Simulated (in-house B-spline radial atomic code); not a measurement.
Orbital energies and mean radii along the 88-electron series, configuration 1s2 2s2 2p6 3s2 3p6 3d10 4s2 4p6 4d10 4f14 5s2 5p6 5d10 5f5/2(6) 5f7/2(2) 6s2. The effective charge is n√(-2ε), a non-relativistic measure. Computed with an all-electron radial atomic-structure program (B-spline basis): Dirac-Hartree-Fock, jj configuration that fills j = l - 1/2 first, finite nuclei.

For ions that NIST doesn't list, the configuration is carried over from the isoelectronic series.

```tsv
ion	Z	energy of 5s1/2 (Eh)	mean radius of 5s1/2 (bohr)	energy of 5f7/2 (Eh)	mean radius of 5f7/2 (bohr)	effective charge of 5s1/2
Hs20+	108	-40.906	0.48648	-16.905	0.69916	45.225
Mt21+	109	-43.225	0.47734	-18.279	0.68092	46.489
Ds22+	110	-45.618	0.46843	-19.696	0.66379	47.759
Rg23+	111	-48.087	0.45973	-21.155	0.64766	49.034
Cn24+	112	-50.632	0.45126	-22.657	0.63242	50.315
Fl26+	114	-55.954	0.43491	-25.786	0.60433	52.893
Mc27+	115	-58.737	0.42702	-27.413	0.59134	54.193
Lv28+	116	-61.6	0.41932	-29.082	0.57898	55.498
Ts29+	117	-64.548	0.41179	-30.791	0.56719	56.81
Og30+	118	-67.582	0.40442	-32.542	0.55594	58.13
```

Problem. How does the screening of 5s1/2 change?

Solution. Z less the effective charge goes from 62.78 at Z = 108 to 59.87 at Z = 118.

Cost: 10 timed runs behind this took 0.86 to 1.4 s of wall time each (median 1.2 s), on one thread (processor not recorded).
